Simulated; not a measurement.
A set of 12 reactions (substitution), with CCSD(T)/CBS values in kJ/mol:

```json
{"reaction": "`CC(C)(C)[NH][Zr]([F])([F])[F]` + `COB(O)O` → `COB(O)OC` + `CC(C)[NH][Zr]([F])([F])[F]`", "ΔE": "71.3"}
{"reaction": "`B[Si](O)(F)OC` + `C[NH][SnH2][OH]` → `C[N](C)[SnH2][OH]` + `B[Si](O)(O)F`", "ΔE": "-28.3"}
{"reaction": "`C#[C][GaH][Cl]` + `CC(O)O` → `C#COC(C)O` + `[Cl][GaH2]`", "ΔE": "137.1"}
{"reaction": "`Fc1ccsc1` + HI → `Ic1ccsc1` + H–F", "ΔE": "-52.1"}
{"reaction": "`C=CCN[SiH3]` + `OB(O)O` → `C=CCOB(O)O` + `N[SiH3]`", "ΔE": "16.4"}
{"reaction": "`C#[C][AlH2]` + `[OH][SbH2]` → `C#C[O][SbH2]` + `[AlH3]`", "ΔE": "145.4"}
{"reaction": "`CBC1[SiH2][SiH2]1` + CH₃OH → `COC1[SiH2][SiH2]1` + `BC`", "ΔE": "165.8"}
{"reaction": "`[SiH3][SnH2][CH2]Cl` + HBr → `ClCBr` + `[SiH3][SnH3]`", "ΔE": "47.4"}
{"reaction": "`CCCCCCC` + `CC(=N)N` → `CNC(C)=N` + `CCCCCC`", "ΔE": "22.2"}
{"reaction": "`O=C(S)CO` + H₂Se → `O=C(S)[SeH]` + CH₃OH", "ΔE": "23.2"}
{"reaction": "`CN/C=C/C=O` + NH₃ → `N/C=C/C=O` + CH₃NH₂", "ΔE": "16.9"}
{"reaction": "`N[SiH2][CH2][GeH3]` + H₂S → `S[CH2][GeH3]` + `N[SiH3]`", "ΔE": "67.9"}
```

Computed with an electronic-structure code on PBE0-D4/def2-TZVP structures; ΔE is electronic, products minus reactants. CCSD(T)/CBS is the MP2 limit (def2-TZVPP, def2-QZVPP) plus CCSD(T) − MP2 in def2-TZVPP, frozen cores. This one scheme is used for every species. Double bonds are as drawn, so ΔE can hold a change between cis and trans. DFT in def2-TZVPP. B3LYP here is the variant with VWN-RPA as its local correlation; programs differ in this. def2 core potentials past Kr. For Br, Ga, Ge, I, Sb, Se, Sn, Zr outer-core shells are correlated without core-valence functions, which leaves a few kJ/mol of doubt a bond. Scalar relativity is left out up to krypton. One conformer a species, not always the lowest.

Q: Give the mean, mean absolute and largest difference (level minus CCSD(T)/CBS, kJ/mol) for: PBE-D4, PBE0-D4, B3LYP-D4, ωB97X-V, ωB97M-V, B2PLYP, B3LYP, MP2/def2-TZVPP, CCSD(T)/def2-TZVPP, HF/def2-QZVPP, MP2/def2-QZVPP, HF/CBS(def2), MP2/CBS(def2), CCSD/CBS(def2). (An estimate is asked.)

A: the program gave:
```tsv
level	mean	mean absolute	largest
PBE-D4	-6.3	10.4	-29.0
PBE0-D4	-3.5	7.7	-23.4
B3LYP-D4	-5.5	10.1	-22.3
ωB97X-V	-2.9	9.7	27.1
ωB97M-V	-1.2	7.1	24.3
B2PLYP	-3.3	7.2	16.9
B3LYP	-5.5	13.0	33.0
MP2/def2-TZVPP	-0.2	4.4	-15.1
CCSD(T)/def2-TZVPP	-0.2	2.3	8.1
HF/def2-QZVPP	-1.8	14.3	41.9
MP2/def2-QZVPP	-0.2	5.0	-20.0
HF/CBS(def2)	-1.8	14.3	41.8
MP2/CBS(def2)	0.0	5.8	-23.2
CCSD/CBS(def2)	0.5	1.6	6.1
```

The largest T1 diagnostic in the set is 0.016, for `N/C=C/C=O` (customary mark 0.02).

CCSD(T)/CBS is a level of theory with its own doubt, and the functionals carry their triple-zeta basis error, so these figures describe this set and don't rank the functionals.

Wall times of runs on species here (2 to 23 atoms): PBE0-D4/def2-TZVPP single point (46 runs), 0.15 to 12 s each on 2 to 5 threads, plus one NVIDIA H100 GPU for 6 of the runs; B97M-V/def2-TZVPP single point (37 runs), 0.45 to 22 s each on 2 to 5 threads, plus one NVIDIA H100 GPU for 3 of the runs; PBE0-D4/def2-TZVP relaxation (46 runs), 0.6 s to 2.7 min each on 2 to 5 threads, plus one NVIDIA H100 GPU for 7 of the runs; PBE0-D4/def2-TZVP vibrational analysis (34 runs), 1.2 s to 6.3 min each on 2 to 4 threads, plus one NVIDIA H100 GPU for one of the runs. They ran on various AMD EPYC, Arm Neoverse and Intel Xeon processors (where recorded). Some hosts and some GPUs were shared with other jobs. The program was a development build.
